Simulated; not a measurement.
Kinetic energies: the exact non-interacting value of the Kohn-Sham orbitals and orbital-free approximations, as 100 (|E| - |E exact|)/|E exact|, negative where the magnitude is too small. Species: N3+ [He] 2s2; Po+ [Hg] 6p3; B+ [He] 2s2. Calculated with a radial shooting solver on a logarithmic mesh with Libxc functionals: non-relativistic Kohn-Sham, exchange-only LDA, spin-polarised, spherical densities, point nucleus. Every spin shell is full or empty, so the densities are truly spherical. Functionals are evaluated on that one density, not self-consistently.

functional           N3+      Po+       B+
exact (hartree)  50.4283  20662.2  23.7860
Thomas-Fermi      -10.61    -4.53   -10.38
von Weizsacker    -10.14   -65.20    -8.23
TF + vW           +79.24   +30.27   +81.39
TF + vW/9          -0.63    -0.67    -0.18
TF + vW/5          +7.36    +2.43    +7.98
APBEK              -0.57    +0.05    -0.16
revAPBEK           +0.21    +0.19    +0.64
LKT               +51.04   +15.61   +52.75
PG1               +43.79   +12.17   +45.40

Cost: 3 timed runs behind this needed 0.08 to 0.33 s of wall time each, on one thread (processor not recorded).
